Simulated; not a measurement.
`[CH3][Zn][Te][GeH2][F]` from Hartree–Fock to CCSD(T)

```xyz
10

C     1.4153    0.0961   -1.9472
Zn   -0.1215   -0.4115   -0.8691
Te   -2.2731   -1.3243    0.1284
Ge   -1.3466   -0.0111    2.0610
F     0.1611    0.6156    1.3324
H     1.8323   -0.7689   -2.4662
H     1.1310    0.8426   -2.6915
H     2.1835    0.5231   -1.2997
H    -2.1157    1.2539    2.4728
H    -0.8662   -0.8154    3.2789
```

Charge 0, multiplicity 1. For Zn the d shell is correlated and the shells below it are frozen. Correlated methods include outer-core shells of Ge, Te, which these sets cover unevenly. Scalar relativity is left out up to krypton. Te: def2 effective core potential. Geometry: relaxed with PBE0-D4/def2-TZVP. It is one conformer, not always the lowest. Frozen core, restricted reference.

```csv
basis,HF (Eh),MP2 corr.,CCSD corr.,(T),CCSD(T) total
def2-SVP,-4259.86435,-0.98366,-0.99095,?,?
def2-TZVPP,?,-1.65598,?,-0.05077,?
def2-QZVPP,-4260.64524,?,–,–,–
```

Question: Fill in the withheld values. (An estimate is asked.)

Answer: The calculation gave: def2-SVP (T): -0.02714; def2-SVP CCSD(T) total: -4260.88244; def2-TZVPP HF (Eh): -4260.55348; def2-TZVPP CCSD corr.: -1.60150; def2-TZVPP CCSD(T) total: -4262.20575; def2-QZVPP MP2 corr.: -2.15338.

Wall times of runs on this molecule (10 atoms): PBE0-D4/def2-TZVPP single point, 1.9 s; PBE0-D4/def2-QZVPP single point, 2.7 s; PBE0-D4/def2-TZVP relaxation, 21 s; PBE0-D4/def2-TZVP vibrational analysis, 82 s. They ran on one NVIDIA H100 GPU, with 2 threads of AMD EPYC 7R13. The hosts and some GPUs were shared, and the program was a development build.
